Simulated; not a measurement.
Saddle point of CH5BCl3N, singlet (BCl₃ ([Cl][B]([Cl])[Cl]) + CH₅N ([CH3][NH2]) → CH₄BCl₂N ([CH3][NH][B]([Cl])[Cl]) + HCl; bonds formed: Cl2–H5; dative contacts that become bonds: B1–N6; bonds broken: B1–Cl2, H5–N6), PBE0-D4/def2-TZVP structure:

```
11
angstrom
B 0.1157 -1.2897 0.1064
Cl 2.4220 -0.3360 -0.8403
Cl -0.7325 -1.8231 -1.3119
Cl 0.6344 -2.4072 1.3373
H 1.2072 0.2776 0.0585
N 0.0892 0.1628 0.4919
C -0.7991 1.1037 -0.2000
H 0.0918 0.2854 1.4988
H -0.5581 1.0871 -1.2614
H -0.6245 2.1069 0.1864
H -1.8462 0.8323 -0.0655
```

Energies are electronic, without zero-point energy. Barriers and step energies count from the start structure reached by relaxing down the imaginary mode; all methods use the PBE0-D4 structures, on which another method's saddle can fall below an end. Basis: def2-TZVPP, with def2-QZVPP for the basis limit; cores frozen in the correlated methods. B3LYP uses VWN-RPA correlation. Extrapolation: Hartree–Fock as exp(−7.88 √X), correlation as X^−2.97.

```csv
method,barrier (kJ/mol),step energy (kJ/mol)
SPW92,?,75.7
PBE-D4,117.6,56.6
BLYP-D4,111.6,41.3
r2SCAN-D4,?,61.0
B97M-V,133.6,55.1
PBE0-D4,133.5,65.8
B3LYP-D4,124.6,48.9
r2SCAN0-D4,136.1,67.5
BHLYP-D4,?,57.8
CAM-B3LYP-D4,133.5,53.5
wB97X-V,144.1,66.8
wB97M-V,140.7,64.8
B2PLYP,132.1,50.6
PBE-QIDH,145.6,72.1
RPA on PBE,142.6,55.8
HF,152.2,42.4
MP2,145.4,69.3
CCSD,148.3,58.4
CCSD(T),144.2,60.6
```

**Question.** Fill in the withheld barriers. (To be estimated.)

**Answer.** The calculation gives: SPW92 117.3; BHLYP-D4 140.9; r2SCAN-D4 124.2 kJ/mol. Each is the energy of the saddle less that of the start structure, by the same method.

For comparison, the barrier by CCSD(T) at an estimated basis limit (MP2 extrapolated from triple and quadruple zeta, plus CCSD(T) − MP2 in triple zeta) is 145.2 kJ/mol.

T1 diagnostic: at most 0.012.

The step is the kind of exchange with an N–H group that builds nitride films in atomic layer and chemical vapour deposition.

Labels in which every atom is bracketed show which atoms are joined, not bond orders.

For scale, one of the runs: CCSD(T)/def2-TZVPP, 289 basis functions, launched by `dft run in.yaml --threads 8 --pin off --events-out ev --progress --plain --max-ram 19148MiB`. Time: 3 min of wall clock on 8 CPU threads of an Arm Neoverse V2; the host was shared. Peak host memory: 8.8 GiB.
